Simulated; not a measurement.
Gas-phase electronic energies from the program, PBE0-D4/def2-TZVP geometries. CCSD(T)/CBS adds triple-zeta CCSD(T) − MP2 to the extrapolated MP2 energy (def2 sets, frozen cores). This one scheme is used for every species. DFT in def2-TZVPP. HSE06 is defined as in plane-wave codes. One conformer a species, not always the lowest.

Reaction (cleavage of the Si–Si bond): `B[SiH2][SiH](N)F` + CH₃OH → `B[SiH2]OC` + `N[SiH2]F`

```tsv
level	ΔE (eV)
LDA (SPW92)	-0.64
HSE06-D4	-0.68
CAM-B3LYP-D4	-0.96
PBE	-0.62
CCSD(T)/def2-SVP	-0.84
HF/def2-TZVPP	-1.22
MP2/def2-QZVPP	-0.98
MP2/CBS(def2)	-0.97
```

Task: What does CCSD(T)/CBS give? (Best estimate.)

Result: Computed: -0.89 eV. The listed levels differ from it by 0.25, 0.21, -0.07, 0.27, 0.05, -0.33, -0.09, -0.08 eV.

Task: What do rigid-rotor, harmonic-oscillator terms from PBE0-D4/def2-TZVP frequencies (298.15 K, 1 bar) make of the CCSD(T)/CBS value? (Best estimate.)

Result: the program gave: ΔZPE = -0.05 eV, ΔH = -0.95 eV, ΔS = -2 J/(mol·K), ΔG = -0.95 eV. Modes under 50 cm⁻¹ make the entropy rough.

Largest T1 diagnostic among the species: 0.014.

At CCSD(T), def2-SVP lies +0.04 eV from the extrapolated value and def2-TZVPP −0.01 eV. In def2-TZVPP, CCSD(T) changes the Hartree–Fock value by +0.32 eV (the triples alone add +0.05 eV) and MP2 changes it by +0.24 eV. Leaving LDA and LC-ωPBE aside and taking each functional with its dispersion term where it has one, the values, not all of them listed here, spread over 0.39 eV, from BHLYP-D4 to PBE-D4.

CCSD(T)/CBS has its own doubt, a few kJ/mol and more with outer-core shells, so smaller differences from it don't rank the levels.

Wall times of runs on species here (6 to 12 atoms): HSE06-D4/def2-TZVPP single point, 2 s on 2 threads; PBE0-D4/def2-TZVPP single point (4 runs), 1.2 to 5.5 s each on 2 to 4 threads; PBE0-D4/def2-TZVP relaxation (4 runs), 6 to 64 s each on 2 to 4 threads; CCSD(T)/def2-TZVPP single point (4 runs), 6.5 s to 5.8 min each on 2 to 4 threads. They ran on Arm Neoverse V2 or Intel Xeon Platinum 8488C (where recorded). Some hosts were shared, and the program was a development build.
